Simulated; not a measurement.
Fm22+, 78 electrons, occupied as [Xe] 4f14 5d10. Calculated with a radial shooting solver on a logarithmic mesh with Libxc functionals: Dirac Kohn-Sham, exchange-only PBE, spin-unpolarised, spherical densities, finite nucleus; Fermi nuclear charge, rms radius 5.89 fm (estimated from 0.836 A^(1/3) + 0.57 fm).

Normalised radial functions P(r) = r R(r) (large component), r in bohr:

```
   r/bohr * 5p1/2 (the largest magnitude, 1.6, reaches the edge; | marks zero)
0.0005009                             *
0.0005739                             *
0.0006522                             |*
0.0007472                             |*
0.0008493                             |*
 0.000973                             |*
 0.001115                             |*
 0.001267                             |*
 0.001452                             |*
 0.001663                             |*
  0.00189                             |*
 0.002165                             | *
 0.002461                             | *
  0.00282                             | *
  0.00323                             | *
 0.003672                             | *
 0.004207                             |  *
 0.004819                             |  *
 0.005477                             |   *
 0.006275                             |   *
 0.007132                             |    *
 0.008171                             |    *
 0.009362                             |     *
  0.01064                             |     *
  0.01219                             |      *
  0.01385                             |      *
  0.01587                             |       *
  0.01819                             |       *
  0.02067                             |       *
  0.02368                             |       *
  0.02713                             |      *
  0.03083                             |     *
  0.03533                             |    *
  0.04015                             | *
    0.046                             *
   0.0527                         *   |
   0.0599                      *      |
  0.06862                    *        |
  0.07862                  *          |
  0.08936                  *          |
   0.1024                   *         |
   0.1164                       *     |
   0.1333                            *|
   0.1527                             |    *
   0.1736                             |          *
   0.1989                             |              *
    0.226                             |               *
    0.259                             |            *
   0.2967                             |     *
   0.3372                          *  |
   0.3863                *            |
   0.4426       *                     |
    0.503   *                         |
   0.5763  *                          |
    0.655     *                       |
   0.7504          *                  |
   0.8597                 *           |
   0.9771                     *       |
    1.119                         *   |
    1.283                           * |
    1.458                            *|
     1.67                             *
    1.898                             *
    2.175                             *
```

5p1/2: eigenvalue -841.74 eV, 3 radial nodes at r = 0.0453, 0.136, 0.323 bohr, <r> = 0.569 bohr, 90 % of the charge inside 0.803 bohr.

Time and hardware: the calculation behind this needed 0.16 s on one thread (processor not recorded).
